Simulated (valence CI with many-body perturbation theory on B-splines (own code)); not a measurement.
Values are calculated unless marked as measured or tabulated.
# Ladder of approximations for Lr⁵³⁺

Method: relativistic CI+MBPT: four valence electrons over a frozen Dirac-Fock core [Kr] 4d10, radial functions for each j: 8 s, 8 p, 9 d, 9 f, 6 g, 3 h, 2 i, with the one-electron correlation potential Σ1, the two-electron term Σ2, the three-electron term Σ3, Breit, model QED; selected CI, second order for the rest, scaled by the run's own slope (own B-spline code, finite nucleus).

The last digits are not significant, and no measured levels were compared; by estimate large intervals hold to a few tenths of a per cent, small ones and those within an open d or f shell to about a per cent. Core correlation moves these levels by up to 13000 cm⁻¹, and in measured spectra 5 to 20 % of such shifts remained as error; rates that hang on mixing are uncertain with them. Only levels of the ground parity were solved; by the run's estimate the other parity begins above the list, which can be wrong where configurations are misplaced.

Each rung adds one term. CI alone is the Dirac-Coulomb CI over the frozen core; QED comes last and gives the full result, which names the levels. Energies are above (4f5/2^4) J=4 on the same rung, in cm⁻¹.

Levels are named by their leading jj configuration (3d3/2^4 stands for four electrons in 3d with j = 3/2), which in mixed levels can hold well under half, so a name can repeat and another be missing. Letters in brackets count levels of one name in rising energy.

| Level | CI alone |
| --- | --- |
| (4f5/2^4) J=2 | 52780 |
| (4f5/2^4) J=0 | 167746 |
| (4f5/2^3 4f7/2) J=5 [a] | 188760 |
| (4f5/2^3 4f7/2) J=4 [a] | 219331 |
| (4f5/2^3 4f7/2) J=1 [a] | 229988 |
| (4f5/2^3 4f7/2) J=6 [a] | 240786 |
| (4f5/2^3 4f7/2) J=7 | 251343 |
| (4f5/2^3 4f7/2) J=3 [a] | 246931 |
| (4f5/2^3 4f7/2) J=8 | 258673 |
| (4f5/2^3 4f7/2) J=2 [a] | 250647 |
| (4f5/2^3 4f7/2) J=3 [b] | 257521 |
| (4f5/2^3 4f7/2) J=2 [b] | 271225 |
| (4f5/2^3 4f7/2) J=5 [b] | 295276 |
| (4f5/2^3 4f7/2) J=4 [b] | 326300 |
| (4f5/2^3 4f7/2) J=1 [b] | 346323 |
| (4f5/2^3 4f7/2) J=4 [c] | 373326 |

Q: What do these energies become with core correlation, Breit and QED?

A: (4f5/2^4) J=2 52429 (-351); (4f5/2^4) J=0 166396 (-1350); (4f5/2^3 4f7/2) J=5 [a] 187324 (-1436); (4f5/2^3 4f7/2) J=4 [a] 217691 (-1640); (4f5/2^3 4f7/2) J=1 [a] 230376 (+388); (4f5/2^3 4f7/2) J=6 [a] 234587 (-6199); (4f5/2^3 4f7/2) J=7 242520 (-8823); (4f5/2^3 4f7/2) J=3 [a] 244869 (-2062); (4f5/2^3 4f7/2) J=8 247756 (-10917); (4f5/2^3 4f7/2) J=2 [a] 248540 (-2107); (4f5/2^3 4f7/2) J=3 [b] 255511 (-2010); (4f5/2^3 4f7/2) J=2 [b] 268042 (-3183); (4f5/2^3 4f7/2) J=5 [b] 288305 (-6971); (4f5/2^3 4f7/2) J=4 [b] 319831 (-6468); (4f5/2^3 4f7/2) J=1 [b] 343866 (-2457); (4f5/2^3 4f7/2) J=4 [c] 366405 (-6921).

Q: How does the ionisation energy move along the ladder, and which term matters most?

A: CI alone 3021.2, + Σ1 3025.1, + Σ2 3036.7, + Σ3 3036.7, + Breit 3035.0, + QED 3035.3 eV. The largest step is Σ2, 11.5 eV. NIST lists 2960 ± 150 eV (theoretical).

Timing: the run behind this took 3.7 min on one thread of Intel Xeon at 2.3 GHz. The host was shared, so the time is rough.
